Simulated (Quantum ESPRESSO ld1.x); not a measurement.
The californium ion Cf57+, 41 electrons, occupied as [Kr] 4d5. Calculated with ld1.x of Quantum ESPRESSO 7.5: scalar-relativistic Kohn-Sham, revPBE, spin-unpolarised, spherical densities, point nucleus. Some entries of the table are withheld. Estimate them.

orbital  occ.  eigenvalue (hartree)  <1/r> (bohr^-1)  <r> (bohr)
1s          2              -5107.80            139.0     0.01236
2s          2                   (1)            32.77     0.05186
2p          6              -889.745            26.22     0.04932
3s          2              -358.625            12.12      0.1329
3p          6              -308.335            10.31      0.1381
3d         10              -270.365            9.482      0.1256
4s          2              -165.043              (2)         (3)
4p          6              -146.834            5.076      0.2843
4d          5              -131.764            4.702      0.2828
5s          0              -94.1131              (4)      0.4614
5p          0              -85.9244            2.969      0.4885

Answer. 
(1) 2s eigenvalue (hartree): -1072.23
(2) 4s <1/r> (bohr^-1): 5.754
(3) 4s <r> (bohr): 0.2683
(4) 5s <1/r> (bohr^-1): 3.278

Run time: the calculation behind this took 0.83 s of wall time on one thread of Intel Xeon at 2.6 GHz. The host was shared, so the time is rough.
